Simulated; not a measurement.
The multiplicity was assumed; other spin states weren't computed.

Species: Sc@Si16- (charge -1, multiplicity 1).

Give a relaxed geometry from PBE-D3(BJ)/def2-SVP.

the end point of this relaxation.
Z-matrix (Å, degrees):
```
Sc
Si 1 2.6736
Si 2 2.6735 1 64.50
Si 3 2.3998 2 64.88 1 -75.38
Si 4 2.4631 3 118.50 2 26.92
Si 5 2.3989 4 121.33 3 4.42
Si 3 2.4634 4 121.31 5 -4.36
Si 7 2.3993 3 118.77 4 4.12
Si 6 2.4635 5 121.14 4 66.31
Si 9 2.3987 6 118.82 5 3.95
Si 10 2.4618 9 118.63 6 -74.45
Si 11 2.3990 10 121.36 9 4.24
Si 11 2.4630 12 118.65 3 -4.38
Si 13 2.3981 11 121.35 12 4.62
Si 14 2.6721 13 64.95 11 97.27
Si 4 2.6727 3 64.71 7 97.54
Si 1 2.6745 2 109.39 3 -90.27
```
